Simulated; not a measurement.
Strength of the B–H bond: C3H9B → C3H8B + H

Species: C3H9B `CBCC`, singlet; C3H8B `C[B]CC`, doublet; H atom, doublet. 

Shapes, held fixed at every level: PBE0-D4/def2-TZVP. Flexible molecules stand in one conformer, not always the lowest. Programs: an electronic-structure code. The zero-point and thermal change to 298 K, harmonic and unscaled (PBE0-D4/def2-TZVP), is -21.9 kJ/mol.

(1) Estimate ΔH(298 K) of this reaction.

Answers

(1) The highest level, CCSD(T)/CBS estimate, gives ΔH(298 K) = +437.2 kJ/mol; the levels span +409.6 to +437.2. The column of differences is taken from that level and isn't an error. No measured value is set beside it here. Open shells run unrestricted unless RO is named. The CBS estimate extrapolates MP2 from def2-TZVPP and def2-QZVPP and adds CCSD(T) − MP2 in the triple-zeta set, cores frozen. Core time is wall time times threads, on shared x86 and Arm servers, and rough.

```json
{"level": "B3LYP-D4/def2-TZVPP", "kind": "global hybrid", "ΔH(298 K) (kJ/mol)": "+429.2", "less CCSD(T)/CBS estimate": "-8.0", "core time (sum over the molecules)": "25 s"}
{"level": "BHLYP-D4/def2-TZVPP", "kind": "global hybrid", "ΔH(298 K) (kJ/mol)": "+429.7", "less CCSD(T)/CBS estimate": "-7.5", "core time (sum over the molecules)": "24 s"}
{"level": "r2SCAN0-D4/def2-TZVPP", "kind": "global hybrid", "ΔH(298 K) (kJ/mol)": "+414.9", "less CCSD(T)/CBS estimate": "-22.3", "core time (sum over the molecules)": "30 s"}
{"level": "B2PLYP/def2-TZVPP", "kind": "double hybrid", "ΔH(298 K) (kJ/mol)": "+428.7", "less CCSD(T)/CBS estimate": "-8.5", "core time (sum over the molecules)": "39 s"}
{"level": "MP2/def2-SVP", "kind": "perturbation theory", "ΔH(298 K) (kJ/mol)": "+409.6", "less CCSD(T)/CBS estimate": "-27.6", "core time (sum over the molecules)": "–"}
{"level": "CCSD(T)/def2-SVP", "kind": "coupled cluster or CI", "ΔH(298 K) (kJ/mol)": "+420.0", "less CCSD(T)/CBS estimate": "-17.2", "core time (sum over the molecules)": "48 s"}
{"level": "CCSD/def2-TZVPP", "kind": "coupled cluster or CI", "ΔH(298 K) (kJ/mol)": "+429.9", "less CCSD(T)/CBS estimate": "-7.3", "core time (sum over the molecules)": "–"}
{"level": "CCSD(T)/CBS estimate", "kind": "coupled cluster or CI", "ΔH(298 K) (kJ/mol)": "+437.2", "less CCSD(T)/CBS estimate": "0.0", "core time (sum over the molecules)": "12 min"}
```

Run times: 20 of the runs behind this (inputs of 11 to 13 atoms) needed 2.8 s to 5.4 min of wall time each (median 7.3 s), on 2 to 4 threads of Intel Xeon Platinum 8488C (where recorded), plus one NVIDIA H100 GPU for one of the runs. Of these: BHLYP-D4/def2-TZVPP single point (3 runs, 11 to 13 atoms), 3.1 to 9 s each on 2 to 4 threads; PBE0-D4/def2-TZVP vibrational analysis (2 runs, 12 to 13 atoms), 2.7 to 4.9 min each on 2 threads. The times give a sense of scale, and aren't a controlled comparison. Some hosts and some GPUs were shared, and the program was a development build.
